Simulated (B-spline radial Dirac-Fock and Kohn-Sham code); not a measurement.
# Mt⁸²⁺: scattering cross sections and density moments

System: meitnerium as Mt⁸²⁺ in the configuration [Ar] 3d9 (predicted ground configuration).

Method: Dirac-Fock densities. Computed with a radial finite-basis atomic code.

```
Sum of ⟨r⟩                          : 2.233 bohr
Sum of ⟨r²⟩                         : 0.2602 bohr²
Sum of ⟨1/r⟩                        : 857.70 per bohr
Langevin diamagnetic susceptibility : -0.206 × 10⁻⁶ cm³/mol
Lamb shielding (α²/3)Σ⟨1/r⟩         : 15220 ppm
```

Coherent scattering is the Thomson cross section weighted by f₀², without anomalous dispersion; incoherent scattering is Klein-Nishina weighted by S. The Lamb formula is the non-relativistic shielding expression. Electron correlation is left out. A dash stands where the photon energy is too low for the impulse approximation behind that column.

```csv
hν (keV),coherent (b),incoherent (b),incoherent per electron (b)
2,484.1,–,–
5,479.4,–,–
8.0478,470.8,–,–
17.4793,423.8,–,–
30,337.1,–,–
50,214.7,–,–
200,30.43,7.896,0.292
500,6.374,6.925,0.256
```

Incoherent scattering overtakes coherent scattering between 200 and 500 keV.
